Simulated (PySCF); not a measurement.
C3H9NSi, SMILES C/N=C/[SiH2]C.

Coordinates come from a r2SCAN-D4/def2-SVP optimisation. The structure was generated by enumeration; whether it is a known compound was not checked. The values are those of a single conformer.

Two levels are set side by side: PBE/def2-TZVP (PySCF) and r2SCAN/def2-TZVP (PySCF). Same geometry, gas phase. Differences are taken from unrounded values.

| quantity | PBE |
|---|---|
| orbital gap (eV) | 3.90 |
| highest occupied level (eV) | -5.68 |
| lowest empty level (eV) | -1.78 |
| dipole moment (D) | 0.76 |
| mean polarisability (bohr³) | 77.1 |

Task: These are the PBE values. What does r2SCAN give? (The exact figures need the calculation; the answer reports its results.)

Result: 
```csv
quantity,r2SCAN,PBE minus r2SCAN
orbital gap (eV),4.37,-0.46
highest occupied level (eV),-5.96,0.28
lowest empty level (eV),-1.60,-0.18
dipole moment (D),0.77,-0.01
mean polarisability (bohr³),75.0,2.1
```

Rough cost on one machine, each run with all the roots and properties that it gave: r2SCAN against PBE about 4 times.
